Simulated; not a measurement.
`[CH3][Ge]([F])([F])[SiH3]` + H₂O → `[CH3][Ge]([OH])([F])[F]` + SiH₄  (formal hydrolysis of a Ge–Si bond)

Program: an electronic-structure code. Geometries: PBE0-D4/def2-TZVP. ΔE: electronic, gas phase. CCSD(T)/CBS is the MP2 limit (def2-TZVPP, def2-QZVPP) plus CCSD(T) − MP2 in def2-TZVPP, frozen cores. This one scheme is used for every species. Functionals use def2-TZVPP. For Ge outer-core shells are correlated without core-valence functions, which leaves a few kJ/mol of doubt a bond. Scalar relativity is left out up to krypton. One conformer a species, not always the lowest.

CCSD(T)/CBS gives -9.1 kcal/mol.

(1) Another level gave -9.7 kcal/mol. Which?
A. PBE-D4/def2-TZVPP
B. SCS-MP2/def2-TZVPP
C. r2SCAN/def2-TZVPP
D. CCSD/def2-TZVPP

Largest T1 diagnostic among the species: 0.012.

Results:

(1) C. r2SCAN -9.7, CCSD/def2-TZVPP -11.7, PBE-D4 -5.7, SCS-MP2/def2-TZVPP -13.1 kcal/mol.

From PBE to PBE0 (25 % exact exchange), in def2-TZVPP and without D4, ΔE moves by −1.3 kcal/mol. In def2-TZVPP, CCSD(T) changes the Hartree–Fock value by +4.4 kcal/mol (the triples alone add +0.4 kcal/mol) and MP2 changes it by +3.6 kcal/mol. The D4 term adds +1.0 kcal/mol with B3LYP and +0.6 kcal/mol with PBE0; it sums over pairs of atoms, weighted by their polarisabilities, and B3LYP, whose exchange is more repulsive, gets the larger term.

B3LYP here is the variant with VWN-RPA as its local correlation; programs differ in this.

CCSD(T)/CBS has its own doubt, a few kJ/mol and more with outer-core shells, so smaller differences from it don't rank the levels.

Wall times of runs on species here (3 to 11 atoms): PBE-D4/def2-TZVPP single point (4 runs), 0.25 to 3.8 s each on 2 to 4 threads; MP2/def2-QZVPP single point (2 runs), 4.9 to 16 s each on 2 to 4 threads, plus one NVIDIA H100 GPU for one of the runs. The processor was AMD EPYC 7R13 (where recorded). Some hosts and some GPUs were shared with other jobs. The program was a development build.
